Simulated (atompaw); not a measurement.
# Pseudopotential generation for gold (Au): PAW (atompaw), PBE, scalar-relativistic.

Input for atompaw 4.2.0.5:

```
Au 79
GGA-PBE scalarrelativistic loggrid 2001 logderivrange -8 5 326
6 6 5 4 0 0
6 0 1
6 1 0
0 0 0
c
c
c
c
c
v
c
c
c
c
v
c
c
v
v
3
3.00 2.50 2.90 1.75
y
3.85
n
y
2.3
n
y
2
n
y
-5.4
n
custom polynom vanderbiltortho gaussian
4 1 troulliermartins
3.00
2.05
3.00
3.00
3.00
3.00
0.45
0.45
PWSCFOUT
UPFDX 0.0125d0 UPFXMIN -7.d0 UPFZMESH 79.d0
END
```

Command:

```bash
atompaw < Au.input > Au.log
```

Resulting log (summary file):

```
Completed calculations for Au (AE)

 Exchange-correlation type: GGA, Perdew-Burke-Ernzerhof

 Radial integration grid is logarithmic
 r0 =   8.6915222E-05 h =   6.8663025E-03   n =      2001 rmax =   8.0000000E+01

 Scalar relativistic calculation

 AEatom converged in  36 iterations
   nz     =  79.00
   delta  =       2.154608752020E-15

 All Electron Orbital energies:
  n  l      occupancy      energy
  1  0      2.0000000E+00 -5.9378521E+03
  2  0      2.0000000E+00 -1.0476448E+03
  3  0      2.0000000E+00 -2.4726992E+02
  4  0      2.0000000E+00 -5.3670024E+01
  5  0      2.0000000E+00 -7.9649805E+00
  6  0      1.0000000E+00 -4.2352027E-01
  2  1      6.0000000E+00 -9.0553555E+02
  3  1      6.0000000E+00 -2.0605964E+02
  4  1      6.0000000E+00 -4.0160219E+01
  5  1      6.0000000E+00 -4.3939233E+00
  6  1      0.0000000E+00 -5.6578727E-02
  3  2      1.0000000E+01 -1.6208668E+02
  4  2      1.0000000E+01 -2.3953048E+01
  5  2      1.0000000E+01 -5.0546820E-01
  4  3      1.4000000E+01 -5.9623463E+00

 Total energy
   Total                    :   -38023.74227563387831

 ---
 Completed calculations for Au (SC)

 Exchange-correlation type: GGA, Perdew-Burke-Ernzerhof

 Radial integration grid is logarithmic
 r0 =   8.6915222E-05 h =   6.8663025E-03   n =      2001 rmax =   8.0000000E+01

 Scalar relativistic calculation

 SCatom converged in   3 iterations
   nz     =  79.00
   delta  =       3.208061757496E-17

 Valence Electron Orbital energies:
  n  l      occupancy      energy
   6  0      1.0000000E+00 -4.2352028E-01
   6  1      0.0000000E+00 -5.6578725E-02
   5  2      1.0000000E+01 -5.0546820E-01
   4  3      1.4000000E+01 -5.9623463E+00

 Total energy
   Total                    :   -38023.74227573828102
   Valence                  :    -1350.32384200043316

 PAW parameters:
       lmax =            3
         rc =    3.0038841556484557
        irc =         1523
   rc_shape =    2.5127471791535516
    rc_vloc =    2.9025035174280558
    rc_core =    1.7582413440845275
   Vloc: Norm-conserving Troullier-Martins with l= 4;e=   1.0000E+00
   Projector type: polynomial pseudization + Vanderbilt ortho.
   Gaussian compensation charge shape with gausstol =   1.0000E-04

 Number of basis functions     8
 No.   n  nodes  l      Energy         Cp coeff         Occ
  1    6    5    0   -0.4235203E+00  0.9043410E+01  0.1000000E+01
  2  999    6    0    0.3850000E+01  0.3647256E+01  0.0000000E+00
  3    6    4    1   -0.5657872E-01  0.1741353E+03  0.0000000E+00
  4  999    5    1    0.2300000E+01  0.4344890E+00  0.0000000E+00
  5    5    2    2   -0.5054682E+00  0.9176213E+01  0.1000000E+02
  6  999    3    2    0.2000000E+01 -0.3711970E+01  0.0000000E+00
  7    4    0    3   -0.5962346E+01 -0.1313703E+01  0.1400000E+02
  8  999    1    3   -0.5400000E+01 -0.2419123E+04  0.0000000E+00

 Eigenvalues of overlap operator (in the basis of projectors):
    1        1.64014299E-02
    2        5.64154500E-01
    3        1.34514656E+00
    4        1.35301016E+00
    5        1.67035034E+02
    6        2.13495500E+02
    7        8.22071290E+02
    8        1.13112159E+04

 Orbital leakage outside PAW augmentation regions
   orb  is_core?  %out_of_sphere
   1 0    T           0.00
   2 0    T           0.00
   3 0    T           0.00
   4 0    T           0.00
   5 0    T           0.00
   6 0    F          38.36
   2 1    T           0.00
   3 1    T           0.00
   4 1    T           0.00
   5 1    T           0.04
   6 1    F          82.56
   3 2    T           0.00
   4 2    T           0.00
   5 2    F           5.21
   4 3    F           0.00

 Summary of PAW energies
   Total valence energy     :  -1350.32372658474515
   Smooth energy            :    871.36114877348757
   One center               :  -2221.68487535823260
   Smooth kinetic           :    973.54355132547869
   Vloc energy              :    -80.81773489314138
   Smooth exch-corr         :    -47.45935433399892
   One-center xc            :   -677.10499219491237
```

The run took about 8.6 s on one core of a shared server CPU.
